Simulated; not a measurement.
C₂H₃BrFSbSe (`F[CH]([SbH2])C(=[Se])Br`). Total charge 0; spin multiplicity 1. Sb takes the def2 core potential. All single points use the PBE0-D4/def2-TZVP geometry. It is one conformer, not always the lowest.

```xyz
9

F    -0.889   -0.084    1.412
C    -0.106    0.459    0.442
Sb    1.559   -0.963   -0.053
C    -0.845    0.756   -0.790
Se   -2.442    0.193   -1.214
Br    0.219    1.850   -1.942
H     0.395    1.350    0.833
H     0.416   -2.207   -0.294
H     1.693   -1.354    1.606
```

(1) What is the dipole moment at ωB97M-V/def2-TZVPP? (Best estimate.)

(2) And with PBE, r2SCAN, B3LYP? (Best estimate.)

(3) Give the Mulliken charges with ωB97M-V, B3LYP, r2SCAN in def2-TZVPP. (Estimate.)

## Answers

(1) Computed: 2.49 D, with components (2.48, 0.00, 0.23) D in this frame, pointing from negative to positive charge.

(2) The program gave: PBE 2.32 D, r2SCAN 2.49 D, B3LYP 2.50 D.

(3) Computed: 
```tsv
atom	ωB97M-V	B3LYP	r2SCAN
F1	-0.18	-0.19	-0.18
C2	-0.07	-0.01	0.03
Sb3	0.30	0.39	0.36
C4	-0.15	-0.11	-0.08
Se5	0.01	-0.03	-0.05
Br6	0.00	-0.03	-0.04
H7	0.19	0.15	0.13
H8	-0.04	-0.08	-0.07
H9	-0.05	-0.09	-0.09
```

B3LYP here is the variant with VWN-RPA as its local correlation; programs differ in this.

Wall-clock times of runs on this molecule (9 atoms): PBE0-D4/def2-TZVPP single point, 9.5 s; B97M-V/def2-TZVPP single point, 25 s; wB97M-V/def2-TZVPP single point, 30 s; PBE0-D4/def2-TZVP relaxation, 5.9 min; PBE0-D4/def2-TZVP vibrational analysis, 7.5 min. They ran on 4 threads (processor not recorded). The program was a development build.
